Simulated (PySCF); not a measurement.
## Electron correlation in Mg (magnesium, neutral)

[Ne] 3s1 3p1, high-spin 3P determinant (an excited configuration). Calculation: PySCF 2.14, in x2c-QZVPPall (9s6p5d2f, 66 functions); the spin-free X2C one-electron Hamiltonian (Gaussian nucleus). Frozen: [Ne]; 2 electrons correlated.

With two correlated electrons CCSD is exact within the correlated space (frozen core and kept virtual orbitals).

```csv
level,correlation energy (mhartree)
CCSD,-4.36
```

Diagnostics: T1 = 0.0064, D1 = 0.0110, largest double amplitude 0.049.

Cost of the coupled-cluster step: roughly 6 core-seconds, for 2 correlated electrons.

The basis was made for the ground configuration and has no added diffuse functions, which can raise the energy of the promoted electron.
